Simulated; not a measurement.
Isolated molecules relaxed with PBE0-D4/def2-TZVP; ΔE leaves out vibrations. CCSD(T)/CBS adds triple-zeta CCSD(T) − MP2 to the extrapolated MP2 energy (def2 sets, frozen cores). DFT in def2-TZVPP. B3LYP here is the variant with VWN-RPA as its local correlation; programs differ in this. def2 core potentials past Kr. For Te outer-core shells are correlated without core-valence functions, which leaves a few kJ/mol of doubt a bond. One conformer a species, not always the lowest.

Reaction (substitution at a C–Te bond): `CC[Te]B(O)O` + `CB(O)F` → `CCOB(C)F` + `OB(O)[TeH]`

```
             level  ΔE (kcal/mol)  difference from CCSD(T)/CBS
            PBE-D4           11.9                         -1.5
         r2SCAN-D4           10.8                         -2.6
           PBE0-D4           11.6                         -1.8
          B3LYP-D4           10.9                         -2.5
           ωB97X-V           10.2                         -3.2
           ωB97M-V           11.1                         -2.3
            B2PLYP           11.2                         -2.2
               PBE           11.1                         -2.3
            r2SCAN           10.7                         -2.7
              PBE0           10.9                         -2.5
             B3LYP            9.4                         -4.0
     HF/def2-TZVPP            6.8                         -6.6
    MP2/def2-TZVPP           15.1                          1.7
SCS-MP2/def2-TZVPP           13.1                         -0.3
   CCSD/def2-TZVPP           11.4                         -2.0
CCSD(T)/def2-TZVPP           12.3                         -1.1
     HF/def2-QZVPP            6.7                         -6.7
    MP2/def2-QZVPP           15.7                          2.3
SCS-MP2/def2-QZVPP           13.7                          0.3
      HF/CBS(def2)            6.7                         -6.7
     MP2/CBS(def2)           16.2                          2.8
    CCSD/CBS(def2)           12.6                         -0.8
       CCSD(T)/CBS           13.4                            0
```

Largest T1 diagnostic among the species: 0.012.

The D4 term adds +1.5 kcal/mol with B3LYP and +0.8 kcal/mol with PBE0; it sums over pairs of atoms, weighted by their polarisabilities, and B3LYP, whose exchange is more repulsive, gets the larger term. In def2-TZVPP, CCSD(T) changes the Hartree–Fock value by +5.5 kcal/mol (the triples alone add +0.8 kcal/mol) and MP2 changes it by +8.3 kcal/mol.

CCSD(T)/CBS has its own doubt, a few kJ/mol and more with outer-core shells, so smaller differences from it don't rank the levels.

Wall times of runs on species here (7 to 14 atoms): PBE-D4/def2-TZVPP single point (4 runs), 2.2 to 8.5 s each on 2 threads, plus one NVIDIA H100 GPU for 2 of the runs; B3LYP-D4/def2-TZVPP single point (4 runs), 2.4 to 7 s each on 2 threads, plus one NVIDIA H100 GPU for 2 of the runs; wB97X-V/def2-TZVPP single point (4 runs), 2.6 to 11 s each on 2 threads, plus one NVIDIA H100 GPU for 2 of the runs; wB97M-V/def2-TZVPP single point (4 runs), 3.6 to 14 s each on 2 threads, plus one NVIDIA H100 GPU for 2 of the runs; PBE0-D4/def2-TZVP relaxation (4 runs), 18 to 52 s each on 2 threads, plus one NVIDIA H100 GPU for 2 of the runs; PBE0-D4/def2-TZVP vibrational analysis (2 runs), 92 s to 2.2 min each on 2 threads. The processor was AMD EPYC 7R13 (where recorded). Some hosts and some GPUs were shared, so the times are rough. The program was a development build.
